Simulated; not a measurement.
Program: an electronic-structure code. Geometries: PBE0-D4/def2-TZVP. ΔE: electronic, gas phase. CCSD(T)/CBS adds triple-zeta CCSD(T) − MP2 to the extrapolated MP2 energy (def2 sets, frozen cores). This one scheme is used for every species. Functionals use def2-TZVPP. Scalar relativity is left out up to krypton. Each species was taken in one conformer, which may not be the lowest.

Consider the ligand exchange at a Zn–F bond: `C[O][Zn][F]` + CH₃OH → `C[O][Zn][O]C` + H–F.

CCSD(T)/CBS gives +39.1 kJ/mol.

Problem. Another level gave +40.7 kJ/mol. Which?
A. B97M-V/def2-TZVPP
B. r2SCANh-D4/def2-TZVPP
C. HF/def2-TZVPP
D. MP2/def2-TZVPP

Solution. B. r2SCANh-D4 40.7, MP2/def2-TZVPP 32.1, B97M-V 45.3, HF/def2-TZVPP 55.3 kJ/mol.

Largest T1 diagnostic among the species: 0.017.

In def2-TZVPP, CCSD(T) changes the Hartree–Fock value by −19.4 kJ/mol (the triples alone add −3.1 kJ/mol) and MP2 by −23.2 kJ/mol. The D4 term adds −4.8 kJ/mol with B3LYP and −2.7 kJ/mol with PBE0; it sums over pairs of atoms, weighted by their polarisabilities, and B3LYP, whose exchange is more repulsive, gets the larger term.

B3LYP here is the variant with VWN-RPA as its local correlation; programs differ in this.

Wall-clock times of runs on species here (2 to 11 atoms): PBE0-D4/def2-TZVPP single point (4 runs), 0.15 to 9.6 s each; PBE0-D4/def2-TZVP relaxation (4 runs), 0.76 s to 6.3 min each. They ran on 2 to 4 threads of Arm Neoverse V2 (where recorded). Some hosts were shared with other jobs. The program was a development build.
